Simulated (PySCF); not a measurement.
Stepwise substitution at one centre (In N(CH3)2-SH). All species are isolated molecules in the gas phase. One relaxed conformer stands for each flexible species; it need not be the lowest. Strings in code marks are SMILES.

The S1 excitation (TDA) from two functionals at the same geometries (PBE0-D3(BJ)/def2-SVP), both in PySCF: PBE-D3(BJ)/def2-TZVP and ωB97X-D3(BJ)/def2-TZVP. Excitations are Tamm–Dancoff values on a coarser integration grid. The basis has no diffuse functions, so Rydberg states are missing or too high.

| species | PBE-D3(BJ)/def2-TZVP (eV) | ωB97X-D3(BJ)/def2-TZVP (eV) |
|---|---|---|
| 0 of 3 N(CH3)2 replaced by SH (`C[N](C)[In]([N](C)C)[N](C)C`) | 2.94 | 4.38 |
| 1 of 3 N(CH3)2 replaced by SH (`C[N](C)[In]([SH])[N](C)C`) | 2.80 | 4.26 |
| 2 of 3 N(CH3)2 replaced by SH (`C[N](C)[In]([SH])[SH]`) | 2.84 | 4.38 |
| 3 of 3 N(CH3)2 replaced by SH | 3.77 | 5.02 |

Over these rows, drawn at random from the members with no instability flagged (it was tested for open shells, ions and some series alone), PBE minus ωB97X-D3(BJ): mean -1.43 eV, from -1.55 eV to -1.25 eV.
